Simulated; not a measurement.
Program: an electronic-structure code.

Input file:

```yaml
accuracy: low
crystal:
  lattice:
    - [6.69433, 0.0, 0.0]
    - [0.0, 6.69433, 0.0]
    - [0.0, 0.0, 6.69433]
  atoms:
    - { symbol: O, position: [0.33360193, 0.36446946, 0.63529522] }
    - { symbol: H, position: [0.34861782, 0.37903265, 0.77413246] }
    - { symbol: H, position: [0.26440837, 0.48162508, 0.58867158] }
    - { symbol: O, position: [0.68584031, 0.24064582, -0.04013866] }
    - { symbol: H, position: [0.54589839, 0.22773611, 0.03274381] }
    - { symbol: H, position: [0.71899473, 0.14588137, -0.14918987] }
    - { symbol: O, position: [0.37342161, 1.14567963, 0.15104045] }
    - { symbol: H, position: [0.3182151, 1.2259858, 0.252739] }
    - { symbol: H, position: [0.26802825, 1.1373363, 0.05167639] }
    - { symbol: O, position: [0.90503985, 0.89846564, 0.22193839] }
    - { symbol: H, position: [0.77829844, 0.88924713, 0.27272574] }
    - { symbol: H, position: [0.91447267, 0.95797483, 0.09071132] }
    - { symbol: O, position: [0.14156237, 0.07841851, 0.87179211] }
    - { symbol: H, position: [0.22106212, 0.11193136, 0.75753364] }
    - { symbol: H, position: [0.09311996, -0.07040704, 0.87116452] }
    - { symbol: O, position: [0.99692865, 0.71502792, 0.82816386] }
    - { symbol: H, position: [1.05424953, 0.65057162, 0.70281766] }
    - { symbol: H, position: [0.97523991, 0.61030631, 0.92972926] }
    - { symbol: O, position: [-0.0175175, 0.42045979, 0.08095311] }
    - { symbol: H, position: [-0.17048889, 0.35299318, 0.041894] }
    - { symbol: H, position: [0.05095894, 0.28529276, 0.06751915] }
    - { symbol: O, position: [1.11489145, 0.64021984, 0.42189916] }
    - { symbol: H, position: [1.05672692, 0.77760151, 0.38449325] }
    - { symbol: H, position: [1.04496716, 0.5513016, 0.32652082] }
    - { symbol: S, position: [0.61247363, -0.05275319, 0.65557489] }
    - { symbol: H, position: [0.69636405, -0.24073911, 0.70850326] }
    - { symbol: H, position: [0.4348882, -0.09256866, 0.70025622] }
basis:
  ecutwfc: 420.0
kpoints:
  mp_grid: { grid: [1, 1, 1] }
hamiltonian:
  xc: lda
scf:
  occupations: { method: fermi_dirac, width: 0.05 }
  lower_state_search: "off"
  max_iter: 3
md:
  timestep: 0.5
  n_steps: 25
  ensemble: nve
  temperature: 700.0
  initial_velocities: maxwell_boltzmann
  seed: 718195
```

Command:

```bash
$ dft run input.yaml --threads 1 --pin off --max-ram 3072MiB --backend cpu --events-out ev --progress --plain --runs-dir out
```

Task: What does the program answer?

Result: The calculation stopped without meeting its thresholds.

```
[...]
Error: did not converge after 3 iterations: dr2 = 5.04e-3 (threshold 2.70e-8), under the density mixer `msr1`, which `scf.mixing.algorithm: auto` chose by the deck's other keys (type `scf.mixing.algorithm: msr1` to keep it); raise `scf.max_iter`, which need not help a stalled SCF, or adjust the mixing (`scf.mixing`) or, under a smearing, its width (`scf.occupations.width`, in either direction: another width is another result); the deck sets no `scf.convergence.dr2_threshold`, so that threshold …
```

The run behind this (27 atoms in its input, 3 SCF iterations) lasted 1.2 s of wall time on one thread of Arm Neoverse V1, with a peak memory of 0.29 GiB. The host was shared, so the time is rough. The program was a development build.
